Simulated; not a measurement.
Reactions of C$_{2}$H$_{9}$ClGeSi, SMILES `C[CH2][GeH]([SiH3])[Cl]`.

Calculated with an electronic-structure code (gas phase, PBE0-D4/def2-TZVP geometries, no zero-point term in ΔE). CBS: MP2 limit from def2 TZ/QZ plus the TZ coupled-cluster correction, frozen cores. This one scheme is used for every species, atoms too. No spin–orbit coupling; open shells (•) take unrestricted orbitals. Spin–orbit coupling would lower the free atoms: a little for C, Cl, Si; clearly for Ge. Bonds to Ge are less sure, by a few kJ/mol each and by 10 to 20 or more in all where they break to atoms, as the def2 sets lack core-valence functions. Scalar relativity is left out up to krypton. One conformer a species, not always the lowest.

(1) Order these by ΔE at CCSD(T)/CBS, lowest first. (An estimate is asked.)
A. `C[CH2][GeH]([SiH3])[Cl]` → 2 C• + Cl• + Ge• + 9 H• + Si•
B. `C[CH2][GeH]([SiH3])[Cl]` + CH₄ → `[CH3][GeH]([SiH3])[Cl]` + `CC`
C. `C[CH2][GeH]([SiH3])[Cl]` + `OC(F)(F)F` → `CCOC(F)(F)F` + `[SiH3][GeH2][Cl]`
D. `C[CH2][GeH]([SiH3])[Cl]` → `C[CH2][GeH2][Cl]` + `[SiH2]`
E. `C[CH2][GeH]([SiH3])[Cl]` + `CC(C)=N` → `CC(C)=N[SiH3]` + `C[CH2][GeH2][Cl]`
F. `C[CH2][GeH]([SiH3])[Cl]` → `[CH3][GeH]([SiH3])[Cl]` + `[CH2]` (triplet)
G. `C[CH2][GeH]([SiH3])[Cl]` + `OC(O)[SiH3]` → `OC([SiH3])O[SiH3]` + `C[CH2][GeH2][Cl]`
H. `C[CH2][GeH]([SiH3])[Cl]` + `C#CN` → `C#CN[SiH3]` + `C[CH2][GeH2][Cl]`

Largest T1 diagnostic: 0.014, for `[SiH2]`.

Answers

(1) G (-64.8 kJ/mol), H (-31.5 kJ/mol), E (-7.7 kJ/mol), B (+3.8 kJ/mol), C (+64.1 kJ/mol), D (+254.8 kJ/mol), F (+430.4 kJ/mol), A (+4688.3 kJ/mol).

Wall times of runs on species here (3 to 14 atoms): PBE0-D4/def2-TZVP relaxation (16 runs), 0.85 to 61 s each on 2 to 4 threads, plus one NVIDIA H100 GPU for 2 of the runs; PBE0-D4/def2-TZVP vibrational analysis (13 runs), 0.9 s to 4.8 min each on 2 to 4 threads, plus one NVIDIA H100 GPU for one of the runs. They ran on various AMD EPYC, Arm Neoverse and Intel Xeon processors (where recorded). Some hosts and some GPUs were shared, and the program was a development build.
